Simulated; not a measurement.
Born–Oppenheimer molecular dynamics of AlFH$_{6}$O$_{2}$Si (11 atoms, charge 0, multiplicity 1). It starts from a rough guess of a transition structure, not a stationary point.

These are results of an electronic-structure code, UKS PBE0-D4/STO-3G, not measurements.

```
ensemble                      : NVE (velocity Verlet)
time step                     : 0.5 fs
steps asked                   : 150
starting velocities drawn for : 100 K
seed                          : 54130
```

First frame:

```xyz
11
Properties=species:S:1:pos:R:3
Al -0.729 0.585 -0.503
F 0.489 1.962 0.536
O -0.323 0.667 -2.089
O -2.147 0.445 0.308
H 0.611 0.758 0.530
Si 1.057 -1.054 0.710
H -0.107 0.796 -3.000
H -2.970 0.450 0.772
H 0.507 -2.358 0.312
H 2.454 -1.103 0.245
H 1.156 -1.147 2.178
```

Problem. What does the run give?

Solution. The run went to its last step.

* steps done: 150
* time covered: 75 fs
* mean temperature over the second half: 1577 K
* spread of the potential energy over the second half: 58.5 meV per atom
* mean potential energy of the second half above the start: -156.5 meV per atom

The conserved energy stayed within 0.78 meV per atom of its start (net change -0.18 meV per atom), so the integration is sound. The system heated up, since it started high on the potential surface and ran downhill. A run of 0.075 ps of so small a system gives no equilibrium averages. The orbitals stay closed-shell, which can raise the energy where a bond breaks towards radicals; this wasn't checked here. Limits of this set-up: minimal basis.

Problem. What happens to the structure?

Solution. The step under study would form Al1–Si6, F2–H5 and break Al1–F2, H5–Si6. These pairs go: Al1–Si6 2.71 → 2.57 Å, F2–H5 1.21 → 0.93 Å, Al1–F2 2.11 → 2.43 Å, H5–Si6 1.87 → 3.74 Å. In the last frame they stand as after the step (other bonds may differ from the relaxed reactants and products). Also parted: Al1–H5 1.70 → 3.13 Å. It ends as AlH5O2Si + FH. Pairs count as bonded within 1.25 times the sum of covalent radii (0.12 Å more for H–H). This is one draw of velocities; another would differ in detail.

Problem. How do temperature and energy run in time?

Solution. 
| time (fs) | T (K) | potential energy less start (eV) | conserved less start (meV/atom) |
| --- | --- | --- | --- |
| 0.0 | 100 | 0.000 | 0.00 |
| 2.5 | 450 | -0.411 | -0.32 |
| 5.0 | 842 | -0.867 | -0.37 |
| 7.5 | 1008 | -1.060 | -0.29 |
| 10.0 | 996 | -1.046 | -0.34 |
| 12.5 | 1102 | -1.168 | -0.28 |
| 15.0 | 1263 | -1.353 | -0.10 |
| 17.5 | 1598 | -1.749 | -0.58 |
| 20.0 | 1741 | -1.910 | -0.10 |
| 22.5 | 2327 | -2.598 | -0.64 |
| 25.0 | 2558 | -2.867 | -0.68 |
| 27.5 | 2133 | -2.368 | -0.33 |
| 30.0 | 1654 | -1.813 | -0.51 |
| 32.5 | 1145 | -1.217 | -0.09 |
| 35.0 | 1265 | -1.360 | -0.44 |
| 37.5 | 1483 | -1.612 | -0.30 |
| 40.0 | 1885 | -2.080 | -0.38 |
| 42.5 | 2335 | -2.607 | -0.64 |
| 45.0 | 2355 | -2.628 | -0.39 |
| 47.5 | 2285 | -2.548 | -0.52 |
| 50.0 | 1993 | -2.208 | -0.49 |
| 52.5 | 1628 | -1.780 | -0.25 |
| 55.0 | 1524 | -1.660 | -0.32 |
| 57.5 | 1545 | -1.684 | -0.22 |
| 60.0 | 1654 | -1.812 | -0.38 |
| 62.5 | 1607 | -1.757 | -0.38 |
| 65.0 | 1438 | -1.560 | -0.36 |
| 67.5 | 1293 | -1.395 | -0.70 |
| 70.0 | 751 | -0.758 | -0.11 |
| 72.5 | 545 | -0.522 | -0.48 |
| 75.0 | 451 | -0.410 | -0.18 |

Run time: 9.2 min on 1 thread of Arm Neoverse V1 (shared host), peak memory 0.15 GiB.
